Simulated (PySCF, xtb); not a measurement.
In(Cl)(OH)(OMe) (CH4ClInO2), SMILES [O](C)[In]([OH])[Cl]. Other conformers were not sampled.

Harmonic wavenumbers (cm⁻¹) from xtb with GFN2-xTB at its own minimum, in rising order: 55, 64, 67, 108, 132, 215, 277, 298, 373, 423, 696, 1015, 1119, 1128, 1392, 1446, 1461, 2903, 2912, 2932, 3636.

### Question
What does B3LYP-D3(BJ)/def2-SVP in PySCF give at its own minimum? (Estimate from the structure and the level; the computed values follow.)

### Answer
37, 73, 82, 106, 145, 231, 285, 363, 536, 604, 839, 1099, 1166, 1180, 1467, 1468, 1479, 2971, 3034, 3065, 3810. Paired by order, the mean absolute difference is 68 cm⁻¹ and the zero-point energies are 32.4 and 34.4 kcal/mol.
